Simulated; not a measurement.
Relaxation path of C3H7Si (intended: SMILES [CH]1CC[SiH2]1) (positions of C2 and Si4 exchanged). Method: PBE/def2-TZVP, unrestricted.

SMILES: [CH]1CC[SiH2]1
```xyz
11

C      0.7832     0.9773    -0.0728
C      1.0281    -0.8331    -0.3844
C     -0.8186    -0.6520     0.1187
Si    -0.6500     0.8689     0.3053
H      1.3339     1.9048    -0.1157
H     -1.3091     1.4664    -0.3357
H     -0.8430     1.2031     1.3327
H     -1.1263    -1.1597     1.0289
H     -1.5441    -0.8983    -0.6535
H      1.8684    -1.6039     0.5374
H      1.2775    -1.2735    -1.7610
```
Charge 0, spin multiplicity 2.

Energy above the end point at the optimiser's evaluations (trial steps that it rejected included):

(evaluation, kcal/mol): (1, 331.39); (2, 134.73); (3, 46.04); (4, 17.36); (5, 2.56); (6, 0.28); (7, 0.02); (8, 0.00); (9, 0.00); (10, 0.00); (11, 0.00)

Distances along the way (Å):

```csv
evaluation,C2–H6,C2–H7,Si4–H10,Si4–H11
1,3.28,3.26,3.54,3.55
3,3.45,3.42,3.22,3.24
5,3.54,3.52,3.21,3.24
7,3.57,3.54,3.22,3.25
9,3.56,3.54,3.23,3.24
11,3.55,3.55,3.23,3.24
```

Outcome: it is the intended molecule with like atoms exchanged; minimum (Cs). <S²> = 0.75.
